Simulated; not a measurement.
A geometry optimisation was started from the structure below. CoH2, multiplicity 2.

```xyz
3

Co     0.0042    -0.0129    -0.2605
H      1.4807    -0.0189     0.0974
H     -1.4849     0.0318     0.1630
```
Charge 0, spin multiplicity 2.

Q: Does this structure survive relaxation with r2SCAN/def2-TZVP, unrestricted as run, and what comes out?

A: After 9 energy evaluations the energy has fallen by 9.47 kcal/mol and the intended bonds are there, in a shape that is bent, 95°. The end point (C2v): minimum.

Final geometry:
Bonds (Å): Co1–H2 1.469, Co1–H3 1.469; angles (°): H2–Co1–H3 95.0.

At this level the state lies 7.11 kcal/mol above the end found at multiplicity 4. At the end point <S²> = 0.82. Bonds are judged by distance (1.2 times the sum of covalent radii, 1.32 for bridging hydrogen, 1.5 where pieces are held stiffly; atoms across a flat four-ring of two O, N, S or halogen bridges, and doubly bridged s-block atoms, are not joined).
